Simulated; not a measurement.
Th LXXVI, configuration [Ne] 3s2 3p3.

Calculated with a radial shooting solver on a logarithmic mesh with Libxc functionals: non-relativistic Kohn-Sham, PBE, spin-polarised, spherical densities, point nucleus; open shells are filled with parallel spins first (spin-orbit coupling, left out, can overturn this in heavy ions); relativity is left out, which matters for an element this heavy.

Energy parts (hartree):
| part | energy |
|---|---|
| total | -17230.0598 |
| kinetic | 17229.4046 |
| electron-nucleus | -35643.4795 |
| Hartree | 1364.0598 |
| exchange-correlation | -180.0448 |

Orbitals (lengths in bohr, moments of r in powers of bohr; r(max) is where P^2 peaks):
1s up: occ. 1; eigenvalue (hartree) -3772.058; <r> 0.01680; r(max) 0.01116
1s down: occ. 1; eigenvalue (hartree) -3771.570; <r> 0.01680; r(max) 0.01116
2s up: occ. 1; eigenvalue (hartree) -842.7662; <r> 0.06955; r(max) 0.06003
2s down: occ. 1; eigenvalue (hartree) -842.3959; <r> 0.06952; r(max) 0.06004
2p up: occ. 3; eigenvalue (hartree) -825.6402; <r> 0.05862; r(max) 0.04644
2p down: occ. 3; eigenvalue (hartree) -825.1222; <r> 0.05861; r(max) 0.04647
3s up: occ. 1; eigenvalue (hartree) -351.9362; <r> 0.1623; r(max) 0.1554
3s down: occ. 1; eigenvalue (hartree) -350.3587; <r> 0.1625; r(max) 0.1555
3p up: occ. 3; eigenvalue (hartree) -345.3495; <r> 0.1526; r(max) 0.1449
3p down: occ. 0; eigenvalue (hartree) -343.7333; <r> 0.1527; r(max) 0.1449

The highest occupied level is 3p up at -9397.4 eV. For comparison, the ionisation energy in NIST's Atomic Spectra Database is 9690 eV (theoretical). In exact Kohn-Sham theory the highest level is minus the ionisation energy, but local and semilocal functionals leave it too shallow, through self-interaction and a potential that decays too fast; potentials with the right tail come closer.

The run behind this took 0.07 s (wall time) on one thread (processor not recorded).
